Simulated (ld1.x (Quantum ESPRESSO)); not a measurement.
# An odd input for ld1.x (Quantum ESPRESSO) 7.5 (Fm)

Command:

```bash
ld1.x < Fm.in > Fm.out
```

Input:

```
&input
   title='Fm', zed=100., rel=1, dft='PW91', iswitch=3,
   config='[Rn] 5f12 6d1 7s1 7p0',
   nld=4, rlderiv=3.90, eminld=-4.0, emaxld=5.0, deld=0.02
 /
 &inputp
   pseudotype=2, tm=.true., lloc=2,
   nlcc=.true.,
   file_pseudopw='Fm.UPF', file_wfcaegen='ae.wfc', file_wfcncgen='nc.wfc', file_beta='beta', file_chi='chi'
 /
4
7S  1  0   1.00   0.00  3.00  3.00  0.0
6P  2  1   6.00   0.00  1.90  1.90  0.0
5F  4  3  13.00   0.00  1.05  1.05  0.0
6D  3  2   1.00   0.00  3.60  3.60  0.0
 &test
   configts(1)='5f12 6p6 6d1 7s1 7p0'
 /
```

Output:

```
Program LD1 v.7.5

 %%%%%%%%%%%%%%%%%%%%%%%%%%%%%%%%%%%%%%%%%%%%%%%%%%%%%%%%%%%%%%%%%%%%%%%%%%%%%%
     Error in routine ld1_setup (3):
     mismatched all-electron/pseudo occupations
 %%%%%%%%%%%%%%%%%%%%%%%%%%%%%%%%%%%%%%%%%%%%%%%%%%%%%%%%%%%%%%%%%%%%%%%%%%%%%%

     stopping ...
```

Task: This input was made by a single change from one that runs to its end. What was changed?

Result: The change: occupation of 5F in the list raised by one against config. The program refuses the input: "ld1_setup: mismatched all-electron/pseudo occupations".
